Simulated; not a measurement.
cis-PdMe2(SMe2)2 (C₆H₁₈PdS₂). Charge 0, multiplicity 1. Geometry PBE-D4/def2-SVP; atoms count from 1.

```xyz
27

Pd    0.522    0.111   -0.439
C     2.554    0.217   -0.272
H     2.814    1.113    0.334
H     3.094    0.281   -1.237
H     2.902   -0.696    0.262
C     0.718    0.500   -2.434
H     0.398   -0.400   -3.005
H     1.744    0.769   -2.754
H     0.041    1.349   -2.684
S    -1.905   -0.154   -0.553
C    -2.504   -0.240   -2.268
C    -2.573    1.472   -0.071
H    -2.090    0.592   -2.872
H    -3.611   -0.224   -2.282
H    -2.141   -1.198   -2.685
H    -2.167    2.266   -0.728
H    -3.681    1.462   -0.107
H    -2.237    1.649    0.968
S     0.175   -0.252    1.954
C     1.673    0.109    2.919
C     0.113   -2.064    2.142
H     2.555   -0.400    2.482
H     1.525   -0.194    3.974
H     1.830    1.203    2.866
H     1.033   -2.525    1.731
H    -0.022   -2.339    3.207
H    -0.761   -2.406    1.556
```

In the def2 sets Pd takes a core potential; there is no spin–orbit coupling.

(1) Estimate the Mulliken populations from the PBE0/def2-TZVP orbitals of the program.

(2) And the Mayer bond orders between heavy atoms (over 0.3)?

Results:

(1) 
```csv
atom,charge (e),d electrons
Pd1,0.22,8.90
C2,-0.63,–
H3,0.11,–
H4,0.12,–
H5,0.10,–
C6,-0.63,–
H7,0.11,–
H8,0.12,–
H9,0.10,–
S10,0.00,–
C11,-0.37,–
C12,-0.34,–
H13,0.15,–
H14,0.15,–
H15,0.16,–
H16,0.15,–
H17,0.14,–
H18,0.16,–
S19,-0.01,–
C20,-0.37,–
C21,-0.34,–
H22,0.15,–
H23,0.15,–
H24,0.16,–
H25,0.15,–
H26,0.14,–
H27,0.16,–
```
Mulliken values depend strongly on the basis.

(2) Pd1–C2 0.77 (2.04 Å); Pd1–C6 0.77 (2.04 Å); Pd1–S10 0.48 (2.44 Å); Pd1–S19 0.48 (2.45 Å); S10–C11 1.03 (1.82 Å); S10–C12 0.99 (1.82 Å); S19–C20 1.02 (1.82 Å); S19–C21 1.00 (1.82 Å).
